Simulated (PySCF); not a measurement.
Here is a job for PySCF.
```python
from pyscf import gto, scf, dft

mol = gto.M(
    atom='''
Si   -0.006391   -0.001951    0.085235
H     0.045667    1.283842   -0.567511
H     0.043812   -1.256535   -0.625785
''',
    basis='sto-3g',
    charge=0,
    spin=2,
    verbose=4,
)

mf = dft.UKS(mol)
mf.xc = 'bhandhlyp'
mf = mf.density_fit(auxbasis='def2-universal-jkfit')
mf.kernel()
```

Task: What does this run give for the number of basis functions, Mulliken (on the basis functions themselves) charges in atom order?

Result: 
The number of basis functions is 11 and the Mulliken (on the basis functions themselves) charges in atom order is Si1 0.26, H2 -0.13, H3 -0.13.

These values belong to the state on which the SCF converged, which isn't shown to be the lowest.
